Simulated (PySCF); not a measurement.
# Polarisability and C₆ of Po²⁺ (polonium, charge +2)

[Xe] 4f14 5d10 6s1 6p3, high-spin 5S determinant (an excited configuration). All numbers are calculated (PySCF 2.14, the spin-free X2C one-electron Hamiltonian (Gaussian nucleus), in ANO-RCC-VTZP (8s7p5d3f2g, 93 functions)). Coupled (time-dependent) response in atomic units; α is the mean over directions. The basis has no added diffuse functions, which lowers α and C₆.

| method | mean α (bohr³) | C₆ (like pair) | S(−4) |
| --- | --- | --- | --- |
| PBE0 | 15.53 | 124.0 | 45.10 |

S(−4) is the Cauchy moment in α(ω) = α(0) + S(−4) ω² + …

α(iu) at PBE0:

| u (hartree) | α(iu) (bohr³) |
| --- | --- |
| 0 | 15.53 |
| 0.0500 | 15.42 |
| 0.100 | 15.10 |
| 0.200 | 13.95 |
| 0.300 | 12.44 |
| 0.500 | 9.455 |
| 0.750 | 6.767 |
| 1.00 | 5.093 |
| 1.50 | 3.283 |
| 2.00 | 2.352 |
| 3.00 | 1.408 |
| 5.00 | 0.6744 |

A single London oscillator, α(iu) = α/(1 + u²/ω²), gives C₆ = (3/4) ω α². Matching the computed C₆ needs ω = 4 × 124.0 / (3 × 15.53²) = 0.686 hartree.

For an ion, C₆ is the dispersion term alone; charge-induced terms of lower order in 1/R come first.

Spin-orbit coupling, which splits the p, d and f shells strongly at this Z, is absent. Spin-orbit coupling is strong in this species (close to jj coupling), so the high-spin LS determinant is a model state, not a physical level.
